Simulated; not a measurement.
The indium ion In3+, configuration [Kr] 4d10 (the NIST ground configuration). Calculated with a radial shooting solver on a logarithmic mesh with Libxc functionals: Dirac Kohn-Sham, PBEsol, spin-unpolarised, spherical densities, finite nucleus; Fermi nuclear charge, rms radius 4.6156 fm.

Normalised radial functions P(r) = r R(r) (large component), r in bohr:

```
   r/bohr * 3d3/2, o 3d5/2, + 4p1/2 (the largest magnitude, 1.77, reaches the edge; | marks zero, & curves that meet)
 0.001366                             &
 0.002087                             &
 0.003214                             &
 0.004912                             &
 0.007566                             &+
  0.01156                             &+
  0.01781                             & +
  0.02721                             |&  +
  0.04158                             | &   +
  0.06405                             |    & +
  0.09787                             |   +      &
   0.1507                          +  |                   &
   0.2304                   +         |                          &
   0.3548                        +    |                       &
   0.5422                             |          + &
   0.8351                             |  &              +
    1.276                             &          +
    1.966                             &  +
    3.004                             &
    4.627                             &
     7.07                             &
```

3d3/2: eigenvalue -466.56 eV, 0 radial nodes, <r> = 0.322 bohr, 90 % of the charge inside 0.509 bohr. 3d5/2: eigenvalue -458.76 eV, 0 radial nodes, <r> = 0.326 bohr, 90 % of the charge inside 0.514 bohr. 4p1/2: eigenvalue -112.22 eV, 2 radial nodes at r = 0.129, 0.409 bohr, <r> = 0.900 bohr, 90 % of the charge inside 1.33 bohr.

The run behind this took 0.11 s of wall time on one thread (processor not recorded).
